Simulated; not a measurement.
Species: Cn. Configuration: [Rn] 5f14 6d10 7s2 (a chosen configuration; the ground configuration is not known).

Calculated with a radial shooting solver on a logarithmic mesh with Libxc functionals: scalar-relativistic Kohn-Sham, r2SCAN, spin-polarised, spherical densities, finite nucleus; meta-GGA in the generalised Kohn-Sham scheme; Fermi nuclear charge, rms radius 6.07 fm (estimated from 0.836 A^(1/3) + 0.57 fm).

Energy parts (eV):
| part | energy |
|---|---|
| total | -1276627.24 |
| kinetic | 1689471.39 |
| electron-nucleus | -3402566.85 |
| Hartree | 455028.84 |
| exchange-correlation | -18560.62 |

Orbitals (lengths in bohr, moments of r in powers of bohr; <r^-3> diverges for s and p1/2; r(max) is where P^2 peaks; r(90%) holds 90 % of the orbital's charge):
orbital  occ.  eigenvalue (eV)    r(max)  r(90%)  <r^-3>   <1/r>
1s          2        -192337.6  0.005268  0.0187       -   187.1
2s          2        -39194.27   0.03428  0.0652       -   44.20
2p          6        -29445.89   0.03184  0.0685  116200   31.38
3s          2        -10517.65   0.09929   0.159       -   15.75
3p          6        -7911.747    0.1079   0.176   30640   12.29
3d         10        -6324.689   0.08954   0.167    2680   11.04
4s          2        -3007.414    0.2203   0.328       -   6.872
4p          6        -2162.919    0.2465   0.371    8909   5.591
4d         10        -1556.566    0.2494   0.391   735.6   4.995
4f         14        -994.3846    0.2105   0.384   172.1   4.628
5s          2        -776.0288    0.4402   0.639       -   3.235
5p          6        -497.3554    0.5037   0.742    2509   2.650
5d         10        -276.4032    0.5536   0.852   184.0   2.267
5f         14         -73.6246    0.6118    1.07   31.41   1.829
6s          2        -137.4405    0.8739    1.31       -   1.473
6p          6         -62.5897     1.062    1.67   494.2   1.125
6d         10          -8.4068     1.389    2.67   19.55  0.7476
7s          2          -9.6132     2.070    3.58       -  0.5246

The highest occupied level is 6d at -8.407 eV. The electron density at the nucleus is 4.052e+07 e/bohr^3 (large components only).

Run time: the run behind this took 0.29 s on one thread (processor not recorded).
